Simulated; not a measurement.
Geometry optimisation, RKS BHLYP-D4/def2-SVP.

The input (input.yaml):

```yaml
crystal:
  periodic: [false, false, false]
  atoms:
    - { symbol: "N", position_ang: [-0.0492, 2.3113, 1.1379] }
    - { symbol: Si, position_ang: [-0.5716, 0.6609, 1.4616] }
    - { symbol: Si, position_ang: [0.8548, -0.7175, 0.466] }
    - { symbol: "N", position_ang: [1.067, -0.3488, -1.2758] }
    - { symbol: Ge, position_ang: [-0.5323, -1.0653, -2.1042] }
    - { symbol: H, position_ang: [-0.7725, 2.9794, 1.6411] }
    - { symbol: H, position_ang: [0.8645, 2.5043, 1.5712] }
    - { symbol: H, position_ang: [-1.8784, 0.433, 0.927] }
    - { symbol: H, position_ang: [-0.5571, 0.4464, 2.9562] }
    - { symbol: H, position_ang: [2.2111, -0.5116, 1.1142] }
    - { symbol: H, position_ang: [0.4695, -2.1159, 0.7152] }
    - { symbol: H, position_ang: [1.8219, -0.8978, -1.6245] }
    - { symbol: H, position_ang: [-1.8389, -0.2737, -1.6016] }
    - { symbol: H, position_ang: [-0.6906, -2.5551, -1.7366] }
    - { symbol: H, position_ang: [-0.42, -0.9005, -3.6184] }
basis:
  gaussian: { orbitals: def2-SVP }
hamiltonian:
  xc: { name: BHLYP }
  dispersion: d4
relax:
  f_tol: 0.015
  max_steps: 40
```

Command:

```bash
$ dft run input.yaml --threads 2 --pin off --max-ram 3072MiB --backend cpu --events-out ev --progress --plain --runs-dir out
```

**Question.** Where does it end, and by what steps?

**Answer.** It did not converge within its limit. After 39 steps the energy has fallen by 1.050 eV; H15 moved furthest, 2.06 Å.

```json
{"step": "0", "energy less start (eV)": "0.0000", "largest force component (eV/Å)": "2.705", "accepted": "yes"}
{"step": "2", "energy less start (eV)": "-0.7586", "largest force component (eV/Å)": "0.895", "accepted": "yes"}
{"step": "4", "energy less start (eV)": "-0.9243", "largest force component (eV/Å)": "0.304", "accepted": "yes"}
{"step": "6", "energy less start (eV)": "-0.9454", "largest force component (eV/Å)": "0.239", "accepted": "yes"}
{"step": "8", "energy less start (eV)": "-0.9711", "largest force component (eV/Å)": "0.284", "accepted": "yes"}
{"step": "10", "energy less start (eV)": "-0.9785", "largest force component (eV/Å)": "0.202", "accepted": "yes"}
{"step": "12", "energy less start (eV)": "-0.9825", "largest force component (eV/Å)": "0.044", "accepted": "yes"}
{"step": "14", "energy less start (eV)": "-0.9835", "largest force component (eV/Å)": "0.039", "accepted": "yes"}
{"step": "16", "energy less start (eV)": "-0.9840", "largest force component (eV/Å)": "0.017", "accepted": "yes"}
{"step": "18", "energy less start (eV)": "-0.9843", "largest force component (eV/Å)": "0.021", "accepted": "yes"}
{"step": "20", "energy less start (eV)": "-0.9847", "largest force component (eV/Å)": "0.032", "accepted": "yes"}
{"step": "22", "energy less start (eV)": "-0.9853", "largest force component (eV/Å)": "0.061", "accepted": "yes"}
{"step": "24", "energy less start (eV)": "-0.9873", "largest force component (eV/Å)": "0.085", "accepted": "yes"}
{"step": "26", "energy less start (eV)": "-0.9904", "largest force component (eV/Å)": "0.077", "accepted": "yes"}
{"step": "28", "energy less start (eV)": "-0.9964", "largest force component (eV/Å)": "0.188", "accepted": "yes"}
{"step": "30", "energy less start (eV)": "-1.0091", "largest force component (eV/Å)": "0.160", "accepted": "yes"}
{"step": "32", "energy less start (eV)": "-1.0245", "largest force component (eV/Å)": "0.289", "accepted": "yes"}
{"step": "34", "energy less start (eV)": "-1.0435", "largest force component (eV/Å)": "0.126", "accepted": "yes"}
{"step": "36", "energy less start (eV)": "-1.0496", "largest force component (eV/Å)": "0.073", "accepted": "yes"}
{"step": "38", "energy less start (eV)": "-1.0504", "largest force component (eV/Å)": "0.023", "accepted": "yes"}
{"step": "39", "energy less start (eV)": "-1.0505", "largest force component (eV/Å)": "0.022", "accepted": "yes"}
```

```xyz
15
Properties=species:S:1:pos:R:3
N -0.433 1.855 0.456
Si -0.411 0.615 1.667
Si 1.042 -1.028 0.836
N 0.833 -1.095 -0.881
Ge -0.553 -0.532 -1.949
H -1.146 2.567 0.463
H 0.431 2.222 0.091
H -1.804 0.125 1.812
H 0.028 1.043 3.027
H 2.448 -0.661 1.159
H 0.799 -2.328 1.522
H 1.542 -1.603 -1.390
H -1.845 -0.534 -1.135
H -0.655 -1.548 -3.097
H -0.298 0.853 -2.553
```

The run took 2.3 min on 2 threads of Intel(R) Xeon(R) 6975P-C (Granite Rapids), on a shared host, peak memory 0.48 GiB.
